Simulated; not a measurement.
AlMe2F (C2H6AlF), relaxed as a singlet with RKS PBE-D4/def2-SVP, starting from the GFN2-xTB geometry. Force threshold 0.02 eV/Å.

Start:

```xyz
10

Al   -0.4294   -0.4382    0.0352
C     1.3296   -1.0290   -0.6806
H     2.1349   -0.9381    0.0527
H     1.6455   -0.4510   -1.5525
H     1.2846   -2.0798   -0.9838
C    -1.0010    1.3634    0.6548
H    -1.0248    2.0980   -0.1542
H    -0.3404    1.7761    1.4209
H    -2.0087    1.3197    1.0797
F    -1.5903   -1.6212    0.1279
```

(1) Estimate the energy that the relaxation releases and the steps that it takes.

(2) Does the start keep its bonding and symmetry?

(3) Predict the relaxed structure.

Results:

(1) 0.06 eV, in 5 steps; 4.3 s on 4 threads of Arm Neoverse V2 on a shared host. No frequencies were taken in this run, so the end may be a saddle point.

(2) By distances, no bond broke or formed. The bond that changes most is Al1–C6, from 1.99 to 1.96 Å (atoms count from 1). Point group C2 at the start, C2 at the end, both within 0.05 Å.

(3) 
| atom | x (Å) | y (Å) | z (Å) |
| --- | --- | --- | --- |
| Al1 | -0.4683 | -0.4773 | 0.0375 |
| C2 | 1.2860 | -0.9941 | -0.6591 |
| H3 | 2.0718 | -0.8645 | 0.1165 |
| H4 | 1.5828 | -0.3495 | -1.5142 |
| H5 | 1.3171 | -2.0490 | -0.9986 |
| C6 | -0.9660 | 1.3185 | 0.6356 |
| H7 | -0.9590 | 2.0311 | -0.2177 |
| H8 | -0.2385 | 1.7126 | 1.3771 |
| H9 | -1.9754 | 1.3517 | 1.0929 |
| F10 | -1.6505 | -1.6796 | 0.1299 |
Bond lengths: 2 × Al–C 1.96 Å; 1 × Al–F 1.69 Å; 6 × C–H 1.11 Å.
